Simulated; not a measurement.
Ti(C5H4Me)Br3 (C6H7Br3Ti), relaxed as a singlet with RKS r2SCAN-D4/def2-SVP, starting from the GFN2-xTB geometry. Force threshold 0.03 eV/Å.

The relaxation made no stability test and no search for a lower SCF solution.

Start:

```xyz
17

Ti   -0.7897   -1.1305    0.4024
C     0.6514    0.4448   -0.4098
C     1.7963    0.0943   -1.3104
C    -0.6538    0.8161   -0.8204
C    -1.4221    1.0931    0.3339
C    -0.5894    0.9176    1.4636
C     0.6886    0.5233    1.0067
H     2.4897   -0.5849   -0.8116
H     2.3463    0.9966   -1.5859
H     1.4379   -0.3762   -2.2281
H    -0.9769    0.9524   -1.8464
H    -2.4354    1.4784    0.3469
H    -0.8570    1.1429    2.4896
H     1.5720    0.3961    1.6229
Br    0.8282   -2.7497    1.0585
Br   -1.5372   -2.2275   -1.5736
Br   -2.5490   -1.7868    1.8616
```

| step | energy (eV) | largest force component (eV/Å) | SCF passes |
| --- | --- | --- | --- |
| 1 | -239559.3737 | 2.022 | 35 |
| 2 | -239559.5889 | 0.416 | 27 |
| 3 | -239559.6052 | 0.144 | 22 |
| 4 | -239559.6064 | 0.041 | 23 |
| 5 | -239559.6071 | 0.045 | 22 |
| 6 | -239559.6079 | 0.011 | 22 |
| 7 | -239559.6082 | 0.015 | 22 |
| 8 | -239559.6081 | 0.018 | 22 |

Force components are those of the run's own axes.

End:

```csv
atom,x (Å),y (Å),z (Å)
Ti1,-0.8032,-1.1594,0.4174
C2,0.6664,0.4812,-0.4269
C3,1.7802,0.0945,-1.3436
C4,-0.6582,0.8494,-0.8087
C5,-1.4117,1.1072,0.3630
C6,-0.5557,0.9174,1.4840
C7,0.7205,0.5419,0.9977
H8,2.4869,-0.5845,-0.8452
H9,2.3403,0.9901,-1.6631
H10,1.3979,-0.4032,-2.2470
H11,-1.0344,0.8781,-1.8309
H12,-2.4719,1.3576,0.4044
H13,-0.8477,0.9965,2.5313
H14,1.5893,0.2908,1.6055
Br15,0.8748,-2.6285,1.2512
Br16,-1.3813,-2.1316,-1.6782
Br17,-2.6922,-1.5976,1.7889
```

By distances, no bond broke or formed. The bond that changes most is Ti1–C2, from 2.28 to 2.36 Å (atoms count from 1).

The force fell under the threshold at step 6, but the optimiser went on. No frequencies were taken in this run, so the end may be a saddle point.

Hardware: 2 threads of AMD EPYC 7R13 on a shared host and a share (18 GiB) of an NVIDIA H100 80GB HBM3. Wall time 31 s, peak host memory 0.9 GiB.
